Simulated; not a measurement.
Reaction (cleavage of the B–B bond): `CBBO` + HCl → `CBCl` + `BO`

Gas-phase electronic energies from the program, PBE0-D4/def2-TZVP geometries. CCSD(T)/CBS is the MP2 limit (def2-TZVPP, def2-QZVPP) plus CCSD(T) − MP2 in def2-TZVPP, frozen cores. This one scheme is used for every species. Functionals use def2-TZVPP. HSE06 is defined as in plane-wave codes. Each species was taken in one conformer, which may not be the lowest.

`CBBO`:

Cartesian coordinates in Å:
```
C 1.056 -0.646 -0.831
B 0.460 0.453 0.102
B -0.884 0.245 1.090
O -2.194 0.460 0.794
H 2.148 -0.642 -0.877
H 0.697 -1.664 -0.672
H 0.731 -0.348 -1.843
H 1.033 1.514 0.116
H -0.701 -0.146 2.220
H -2.347 0.775 -0.100
```

HCl:

```xyz
2

Cl   -0.564   -0.248   -0.170
H     0.564    0.248    0.170
```

`CBCl`:

```xyz
7

C     0.615   -0.274    0.256
B    -0.673    0.411   -0.263
Cl   -1.996   -0.513   -0.942
H     0.615   -1.362    0.191
H     0.795    0.026    1.295
H     1.475    0.117   -0.303
H    -0.831    1.594   -0.234
```

`BO`:

```xyz
5

B    -0.168    0.257    0.288
O    -0.159   -0.538   -0.800
H    -1.213    0.760    0.580
H     0.836    0.438    0.923
H     0.703   -0.917   -0.991
```

| level | ΔE (kJ/mol) |
| --- | --- |
| revPBE-D4 | -126.5 |
| r2SCAN-D4 | -133.3 |
| HSE06 | -129.8 |
| BHLYP | -136.5 |
| CCSD/def2-SVP | -145.4 |
| HF/def2-TZVPP | -141.0 |
| CCSD/def2-TZVPP | -132.7 |
| CCSD/CBS(def2) | -131.9 |

(1) What does CCSD(T)/CBS give? (Estimate.)

Largest T1 diagnostic among the species: 0.014.

Answers

(1) The calculation gave: -133.2 kJ/mol. The listed levels differ from it by 6.7, -0.1, 3.4, -3.3, -12.2, -7.8, 0.5, 1.3 kJ/mol.

From BLYP to BHLYP (50 % exact exchange), in def2-TZVPP and without D4, ΔE moves by −5.2 kJ/mol. Leaving LDA and LC-ωPBE aside and taking each functional with its dispersion term where it has one, the values, not all of them listed here, spread over 10.7 kJ/mol, from B2PLYP to revPBE-D4. At CCSD(T), def2-SVP lies −13.5 kJ/mol from the extrapolated value and def2-TZVPP −0.8 kJ/mol.

CCSD(T)/CBS has its own doubt, a few kJ/mol and more with outer-core shells, so smaller differences from it don't rank the levels.

Wall times of runs on species here (2 to 10 atoms): CCSD(T)/def2-SVP single point (4 runs), 0.1 to 2.8 s each; PBE-D4/def2-TZVPP single point (4 runs), 0.25 to 2.2 s each; r2SCAN-D4/def2-TZVPP single point (4 runs), 0.6 to 3.8 s each; PBE0-D4/def2-TZVP relaxation (4 runs), 0.65 to 25 s each; MP2/def2-QZVPP single point (2 runs), 9 to 20 s each; PBE0-D4/def2-TZVP vibrational analysis (4 runs), 1.5 to 98 s each. They ran on 2 threads of Arm Neoverse V2 (where recorded). Some hosts were shared, so the times are rough. The program was a development build.
